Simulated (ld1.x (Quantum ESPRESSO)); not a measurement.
# fermium: what ld1.x (Quantum ESPRESSO) 7.5 does with a changed input

Command:

```bash
ld1.x < Fm.in > Fm.out
```

Input:

```
&input
   title='Fm', zed=100., rel=1, dft='PW91', iswitch=3,
   config='[Ar] 5f12 6d1 7s1 7p0',
   nld=4, rlderiv=3.90, eminld=-4.0, emaxld=5.0, deld=0.02
 /
 &inputp
   pseudotype=2, tm=.true., lloc=2,
   nlcc=.true.,
   file_pseudopw='Fm.UPF', file_wfcaegen='ae.wfc', file_wfcncgen='nc.wfc', file_beta='beta', file_chi='chi'
 /
4
7S  1  0   1.00   0.00  3.00  3.00  0.0
6P  2  1   6.00   0.00  1.90  1.90  0.0
5F  4  3  12.00   0.00  1.05  1.05  0.0
6D  3  2   1.00   0.00  3.60  3.60  0.0
 &test
   configts(1)='5f12 6p6 6d1 7s1 7p0'
 /
```

This is an input that runs to its end, with one change: core typed as [Ar] in place of [Rn]. The unchanged file is no sound one. Note: ghost state, extra bound levels that the all-electron valence spectrum of the same l lacks: s at -5.8 eV. A true bound ghost makes a file unfit for plane-wave use.

Q: How does the run end?

A: The program refuses the input: "ld1_setup: all electron wfc corresponding to pseudo-state 6P not found".

```
Program LD1 v.7.5

 %%%%%%%%%%%%%%%%%%%%%%%%%%%%%%%%%%%%%%%%%%%%%%%%%%%%%%%%%%%%%%%%%%%%%%%%%%%%%%
     Error in routine ld1_setup (1):
     all electron wfc corresponding to pseudo-state 6P not found
 %%%%%%%%%%%%%%%%%%%%%%%%%%%%%%%%%%%%%%%%%%%%%%%%%%%%%%%%%%%%%%%%%%%%%%%%%%%%%%

     stopping ...
```
